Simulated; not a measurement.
Effect of the nuclear size on the radon ion Rn3+, [Hg] 6p3. Method: Dirac Kohn-Sham, LDA (Slater exchange, Perdew-Wang correlation), spin-unpolarised, spherical densities, finite nucleus; open shells are shared between the two j in proportion to 2j + 1; Fermi nuclear charge, rms radius 5.6915 fm; computed with a radial shooting solver on a logarithmic mesh with Libxc functionals. The rms radius is varied about that value; shifts are against it.

rms radius (fm)  total energy shift (eV)  density at nucleus (e/bohr^3)  1s1/2 shift (meV)  2s1/2 shift (meV)  5p1/2 shift (meV)  6s1/2 shift (meV)  6p1/2 shift (meV)  6p3/2 shift (meV)  7s1/2 (empty) shift (meV)
4.576                              -72.5                      4.161e+06             -28600              -4520              0.113              -10.2              0.608               1.26                      -2.47
5.4297                             -17.7                       3.83e+06              -6990              -1110              0.025              -2.49              0.148              0.308                     -0.605
5.6915                                 0                      3.744e+06              0.000              0.000              0.000              0.000              0.000              0.000                      0.000
6.2037                              35.9                      3.591e+06              14200               2240             -0.045               5.04             -0.300             -0.624                       1.23
6.642                               68.0                      3.474e+06              26800               4230             -0.080               9.52             -0.566              -1.18                       2.32

Slopes of the eigenvalues against <r^2> in GHz/fm^2, as finite differences over the two radii next to the reference (eigenvalue slopes, not the field-shift constants of lines): 1s1/2 568000, 2s1/2 89900, 5p1/2 -1.88, 6s1/2 202, 6p1/2 -12.0, 6p3/2 -25.0, 7s1/2 (empty) 49.2.

Time and hardware: 5 timed runs behind this took 0.15 to 0.16 s of wall time each (median 0.15 s), on one thread (processor not recorded).
